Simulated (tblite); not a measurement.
All values are computed: GFN2-xTB (tblite) harmonic vibrations without scaling, gas phase. The method is semi-empirical: single wavenumbers can be off by several per cent or more. Modes of hydrogen on silicon can be 10 to 20 % off. One conformer each. Thermal functions are those of the rigid rotor and harmonic oscillator, without mixing of conformers.

Question: Order these by their ideal-gas entropy at 200 K and 1 bar, highest first (J/(mol K)).
A. `C=C[C@@H](C)C(C)(C)C(=O)Cl`
B. `CCC1(C(=O)Cl)CCCC1`
C. `N([SiH3])([SiH3])P(C)(=N)C`
D. `C1=CS[C@@H](c2ccccc2)C1`
E. `CC(=O)O[Si@@H](Cl)CC1CC1`
F. `CC(/C=N\[SiH3])=C/C=O`

Answer: E (424.7), A (391.5), C (383.6), B (372.0), F (367.9), D (358.5).

```tsv
SMILES	atoms	mass (u)	symmetry number	modes under 300 cm⁻¹	ZPE (kJ/mol)	S translation (J/(mol K))	S rotation	S vibration	S	Cp
CC(=O)O[Si@@H](Cl)CC1CC1	21	178.02	1	10	418.8	165.2	124.4	135.2	424.7	144.9
C=C[C@@H](C)C(C)(C)C(=O)Cl	23	160.07	1	10	499.6	163.9	121.1	106.5	391.5	147.3
CP(C)(=N)N([SiH3])[SiH3]	20	152.04	1	11	373.9	163.2	117.8	102.5	383.6	154.3
CCC1(C(=O)Cl)CCCC1	23	160.07	1	8	512.2	163.9	120.6	87.5	372.0	125.2
CC(/C=N\[SiH3])=C/C=O	17	127.05	1	8	320.3	161.0	117.9	89.0	367.9	124.6
C1=CS[C@@H](c2ccccc2)C1	21	162.05	1	5	435.7	164.0	121.8	72.7	358.5	111.5
```

Entropies and Cp are for 200 K and 1 bar.

Timing: 4 of the runs behind this (GFN2-xTB harmonic vibrations; inputs of 17 to 21 atoms) needed 0.76 to 1.9 s of wall time each, on one thread of AMD EPYC or Arm Neoverse V2. The hosts were shared, so the times are rough.
